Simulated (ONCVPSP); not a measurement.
neptunium (Np), ONCV: configuration errors across variants

ONCVPSP 4.0.1 input, shortened (lines: element, Z, core and valence counts, functional; n l f; lmax; l rc ep ncon nbas qcut; lloc lpopt rc5 dvloc0; l nproj debl; icmod fcfact rcfact), PBE, fully relativistic:

```
  Np 93.00   13    5        4      upf
    1    0    2.00
    2    0    2.00
    2    1    6.00
    3    0    2.00
    3    1    6.00
    3    2   10.00
    4    0    2.00
    4    1    6.00
    4    2   10.00
    4    3   14.00
    5    0    2.00
    5    1    6.00
    5    2   10.00
    5    3    4.00
    6    0    2.00
    6    1    6.00
    6    2    1.00
    7    0    2.00
    3
    0    2.65    0.00    4    8    4.00
    1    2.45    0.00    4    8    4.40
    2    2.75    0.00    4    7    3.60
    3    1.90    0.00    3    8   10.20
    4    5    1.65    0.00
    0    2    3.40
    1    1    0.70
    2    2    2.90
    3    2    2.50
    2    0.15    1.20
```

Open shells are filled in proportion to 2j + 1.

All-electron excitation energies from the reference (eV): (1) 5f4 6s2 6p6 6d1 7s1 6.827; (2) 5f4 6s2 6p6 6d1 7s0 19.082; (3) 5f4 6s1 6p6 6d1 7s2 54.758.

1 further variants failed, have other tests or too few solved ones, and are left out.

Errors AE − PS in meV (a dash: test not solved or not reliable):

```tsv
change	(1)	(2)	(3)	bound ghosts	GHOST(+) flags above zero
base	-0.9	-5.8	-193	none	s
s: qcut 2.6; p: qcut 2.9; d: qcut 2.4; f: qcut 6.7	-1.2	-9.1	-238	none	s
s: qcut 3.1; p: qcut 3.4; d: qcut 2.8; f: qcut 7.9	-1.1	-8.1	-227	none	s
f: qcut 10.1	-0.9	-5.8	-194	none	s
s: qcut 4.5; p: qcut 4.9; d: qcut 4; f: qcut 11.5	-0.7	-4.6	-171	none	s
s: qcut 4.9; p: qcut 5.4; d: qcut 4.4; f: qcut 12.5	-0.6	-3.8	-158	none	s
s: qcut 5.9; p: qcut 6.5; d: qcut 5.3; f: qcut 15	-0.4	-2.4	-122	none	s
```

Q: Give the same row for: s: qcut 3.4; p: qcut 3.8; d: qcut 3.1; f: qcut 8.8.

A: -1.0, -7.3, -215; bound ghosts: none; GHOST(+) flags above zero: s.

Run times: 8 timed runs behind this needed 8.7 to 9.4 s of wall time each (median 9.2 s), on one thread (processor not recorded).
